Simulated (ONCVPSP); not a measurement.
Pseudopotential generation for U: ONCV, PBE, scalar-relativistic.

ONCVPSP 4.0.1 input, shortened (lines: element, Z, core and valence counts, functional; n l f; lmax; l rc ep ncon nbas qcut; lloc lpopt rc5 dvloc0; l nproj debl; icmod fcfact rcfact), PBE, scalar-relativistic:

```
  U 92.00   13    5        4      upf
    1    0    2.00
    2    0    2.00
    2    1    6.00
    3    0    2.00
    3    1    6.00
    3    2   10.00
    4    0    2.00
    4    1    6.00
    4    2   10.00
    4    3   14.00
    5    0    2.00
    5    1    6.00
    5    2   10.00
    5    3    2.00
    6    0    2.00
    6    1    6.00
    6    2    2.00
    7    0    2.00
    3
    0    2.35    0.00    3    8    6.50
    1    2.00    0.00    4    8    4.60
    2    3.65    0.00    4    9    3.80
    3    1.30    0.00    4    7    7.60
    4    5    1.25    4.00
    0    2    2.70
    1    3    0.50
    2    2    1.00
    3    2    2.60
    4    0.30    0.00
```

In the p channel the program set the typed energies aside and used -0.930, 0.250, 0.750 Ha.

All-electron outer shells of the reference configuration (PBE, scalar-relativistic, ld1.x):

| shell | level (eV) | outermost node (bohr) | outermost maximum (bohr) |
| --- | --- | --- | --- |
| 5d | -103.25 | 0.43 | 0.79 |
| 6s | -50.63 | 0.78 | 1.34 |
| 6p | -25.30 | 0.88 | 1.59 |
| 5f | -6.34 | 0.44 | 1.04 |
| 7s | -4.59 | 1.73 | 3.37 |
| 6d | -3.10 | 1.07 | 2.29 |

(1) Estimate the cutoffs (Ha) at which the residual kinetic energy of the hardest occupied pseudo-wave falls to 1 and 0.1 mHa per electron.

(2) Does the potential have ghost states?

(3) Which valence shell sets the plane-wave cutoff?

(4) Tests: 5f3 6s2 6p6 6d1 7s2; 5f3 6s2 6p6 6d1 7s1; 5f3 6s2 6p6 6d1 7s0; 5f3 6s2 6p5 6d1 7s2. Which has the largest error in its energy relative to the reference configuration, and how large is it?

## Answers

(1) 114 Ha and 132 Ha.

(2) Ghosts flagged at negative energy: s at -111.6 eV; GHOST(+) flagged for d at 114.6 eV, p at 133.2 eV. A true bound ghost makes a file unfit for plane-wave use.

(3) 5f: 114 Ha for 1 mHa per electron, against 13 Ha for 6s.

(4) 5f3 6s2 6p5 6d1 7s2, with -186 meV (all-electron minus pseudo) on +25.43 eV.

Timing: the ONCVPSP run behind this took 11 s (wall time) on one thread (processor not recorded).
